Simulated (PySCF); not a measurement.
A series of derivatives of C#CC(C)[SiH2][SiH2]P

Parent skeleton `[CH:1]#[C:2][CH:3]([CH3:4])[SiH2:5][SiH2:6][PH2:7]`; one hydrogen on atom 5 is replaced by X. Hydrogens on one atom are averaged.

Computational details: GIAO PBE0/pcSseg-1 shieldings, GFN2-xTB geometry, in PySCF (non-relativistic, a single conformation, equivalent nuclei averaged, in vacuum).

Chemical shifts δ = σref − σ; TMS for $^{13}$C (σref 186.93) and $^{29}$Si (σref 349.16) and $^{1}$H (σref 31.72); $^{31}$P (σref 318.38) against H3PO4, all at this level.

Task: Order these by the shift of P7, most shielded first.
A. X = Cl
B. X = OSiH3
C. X = CHO
D. X = CN
E. X = OCH3
F. X = CH2Cl

Result: A (-321.4 ppm), D (-315.1 ppm), F (-312.3 ppm), C (-309.6 ppm), E (-306.2 ppm), B (-297.0 ppm).

Task: Order these by the shift of H(C3), most shielded first.
A. X = CHF2
B. X = OCHO
C. X = OCH3
D. X = CHO

Result: A (2.11 ppm), C (2.26 ppm), D (2.39 ppm), B (2.63 ppm).

Experimental scales use liquid or dissolved standards, which lie at an offset from isolated H3PO4.

Time and hardware: 9 timed runs behind this (PBE0/pcSseg-1 NMR shielding; inputs of 18 to 22 atoms) took 61 s to 2.3 min of wall time each (median 97 s), on one thread of various Arm Neoverse processors. The hosts were shared with other jobs.
